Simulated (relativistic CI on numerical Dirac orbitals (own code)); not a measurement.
# Energy levels of Md91+

Calculated at this level of theory: Dirac-Coulomb-Breit CI, separate exchange-only KLI orbitals for each configuration, QED by a radiative potential, unscaled Slater integrals (own radial code, finite nucleus).

Configurations in the expansion (outside the closed core 1s2): 2s2 2p6, 2s2 2p5 3s, 2s2 2p5 3p, 2s2 2p5 3d, 2s 2p6 3s, 2s 2p6 3p, 2s2 2p5 4s, 2s 2p6 3d, 2s2 2p5 4p, 2s2 2p5 4d, 2s2 2p5 4f, 2s2 2p4 3s2, 2s2 2p4 3s 3p, 2s2 2p5 5s, 2s2 2p4 3s 3d, 2s2 2p5 5p, 2s2 2p4 3p2, 2s2 2p5 5d, 2s2 2p5 5f, 2s2 2p5 5g, 2s2 2p4 3p 3d, 2s 2p6 4s, 2s 2p5 3s2, 2s2 2p4 3d2, 2s 2p6 4p, 2s 2p6 4d, 2s 2p6 4f, 2s 2p5 3s 3p, 2s 2p5 3s 3d, 2s 2p5 3p2, 2s 2p5 3p 3d, 2s 2p6 5s, 2s 2p6 5p, 2s 2p6 5d, 2s 2p6 5f, 2s 2p6 5g. Levels of other configurations are missing.

```tsv
No.	Configuration	Term	J	E (10³ cm⁻¹)	%	Lifetime (s)	jj configuration (%)
41	2s2 2p5 4d	1D°	2	190655	47	2.01e-15	2p3/2^3 4d5/2 (100)
42	2s2 2p5 4d	3D°	3	190698	71	2.01e-15	2p3/2^3 4d5/2 (100)
43	2s2 2p5 4d	1P°	1	190794	61	3.12e-16	2p3/2^3 4d5/2 (99)
44	2s2 2p5 4f	3G	4	190996	53	9.38e-16	2p3/2^3 4f5/2 (100)
45	2s2 2p5 4f	3D	1	190997	100	9.61e-16	2p3/2^3 4f5/2 (100)
46	2s2 2p5 4f	3F	2	191027	50	9.43e-16	2p3/2^3 4f5/2 (100)
47	2s2 2p5 4f	3F	3	191041	50	9.39e-16	2p3/2^3 4f5/2 (100)
48	2s2 2p5 4f	3G	5	191560	100	9.93e-16	2p3/2^3 4f7/2 (100)
49	2s2 2p5 4f	1D	2	191585	58	9.62e-16	2p3/2^3 4f7/2 (100)
50	2s2 2p5 4f	1F	3	191593	43	1.00e-15	2p3/2^3 4f7/2 (100)
51	2s2 2p5 4f	3F	4	191606	72	9.95e-16	2p3/2^3 4f7/2 (100)
52	2s2 2p5 3d	3F°	2	192318	75	3.05e-14	2p1/2 2p3/2^4 3d3/2 (100)
53	2s2 2p5 3d	3D°	1	192552	49	1.26e-16	2p1/2 2p3/2^4 3d3/2 (99)
54	2s2 2p5 3d	3P°	2	195283	47	1.47e-13	2p1/2 2p3/2^4 3d5/2 (99)
55	2s2 2p5 3d	3F°	3	195307	44	3.11e-13	2p1/2 2p3/2^4 3d5/2 (100)
56	2s 2p6 3p	3P°	2	196914	99	1.69e-15	2s 3p3/2 (99)
57	2s 2p6 3p	1P°	1	196997	67	5.60e-16	2s 3p3/2 (100)
58	2s 2p6 3d	3D	1	198890	100	1.62e-15	2s 3d3/2 (100)
59	2s 2p6 3d	3D	2	198915	63	1.51e-15	2s 3d3/2 (100)
60	2s 2p6 3d	3D	3	201777	100	1.76e-15	2s 3d5/2 (100)
61	2s 2p6 3d	1D	2	201942	63	1.48e-15	2s 3d5/2 (100)
62	2s2 2p5 5s	3P°	2	207739	100	3.56e-15	2p3/2^3 5s (100)
63	2s2 2p5 5s	1P°	1	207756	67	2.44e-15	2p3/2^3 5s (100)
64	2s2 2p5 5p	3D	2	208144	50	2.94e-15	2p3/2^3 5p1/2 (100)
65	2s2 2p5 5p	3P	1	208146	50	2.95e-15	2p3/2^3 5p1/2 (100)
66	2s2 2p5 5p	3D	3	211068	100	7.57e-15	2p3/2^3 5p3/2 (100)
67	2s2 2p5 5p	1P	1	211071	56	7.42e-15	2p3/2^3 5p3/2 (100)
68	2s2 2p5 5p	3P	2	211100	67	7.49e-15	2p3/2^3 5p3/2 (100)
69	2s2 2p5 5p	1S	0	211210	66	7.44e-15	2p3/2^3 5p3/2 (100)
70	2s2 2p5 5d	3P°	0	211425	100	3.00e-15	2p3/2^3 5d3/2 (100)
```

Energies count from the lowest computed level; ° marks odd parity; lifetimes are radiative, by E1, M1, E2, M2 decay to levels of this space only. Filled j subshells are mostly left out of the jj labels.

The mean weight of the leading LS term, summed over parents, in these 30 levels is 69 %, and that of the leading jj configuration (from the same eigenvectors) 100 %, so jj coupling describes them better and the LS labels are nominal.

At this charge energies of transitions that change n are usually good to better than 1 %, and those within a shell (Δn = 0) to a few per cent.

LS names give the leading component of a level, which can be under half, so a name can repeat, a term be missing and a line seem to break the LS rules.

The calculation behind this needed 1.8 s of wall time on one thread (processor not recorded).
